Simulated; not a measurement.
Reactions of CH5NOSi (`OC=N[SiH3]`).

Program: an electronic-structure code. Geometries: PBE0-D4/def2-TZVP. ΔE: electronic, gas phase. CCSD(T)/CBS is the MP2 limit (def2-TZVPP, def2-QZVPP) plus CCSD(T) − MP2 in def2-TZVPP, frozen cores. This one scheme is used for every species. Double bonds are as drawn, so ΔE can hold a change between cis and trans. DFT in def2-TZVPP. def2 core potentials past Kr. For Br, In, Se outer-core shells are correlated without core-valence functions, which leaves a few kJ/mol of doubt a bond. Scalar relativity is left out up to krypton. Each species was taken in one conformer, which may not be the lowest.

```
                                                                  reaction  ωB97X-V (eV)
                  `O/C=N/[SiH3]` + `[F][InH2]` → `[F][InH][SiH3]` + `N=CO`          0.15
                          `O/C=N/[SiH3]` + H₂Se → `[SiH3]/N=C\[SeH]` + H₂O          0.42
               `O/C=N/[SiH3]` + `FBN[SiH3]` → `FBN([SiH3])[SiH3]` + `N=CO`          0.03
`O/C=N/[SiH3]` + `[OH][In]([SH])[Br]` → `[SiH3][O][In]([SH])[Br]` + `N=CO`         -0.54
               `O/C=N/[SiH3]` + `C[SiH](N)S` → `C[SiH](S)N[SiH3]` + `N=CO`         -0.10
                               `O/C=N/[SiH3]` + H–F → `F/C=N/[SiH3]` + H₂O          0.29
                     `O/C=N/[SiH3]` + `C=C(N)S` → `C=C(N)S[SiH3]` + `N=CO`         -0.13
```

Question: Give the CCSD(T)/CBS values in the same order. (Estimate.)

Answer: The calculation gave: 0.11, 0.22, 0.00, -0.58, -0.12, 0.33, -0.16 eV.

Largest T1 diagnostic: 0.016, for `[F][InH2]`.

Wall times of runs on species here (2 to 14 atoms): PBE0-D4/def2-TZVPP single point (17 runs), 0.15 to 8.5 s each on 2 to 4 threads, plus one NVIDIA H100 GPU for one of the runs; PBE0-D4/def2-TZVP vibrational analysis (12 runs), 0.8 s to 2.4 min each on 2 to 4 threads. They ran on various AMD EPYC, Arm Neoverse and Intel Xeon processors (where recorded). Some hosts and some GPUs were shared with other jobs. The program was a development build.
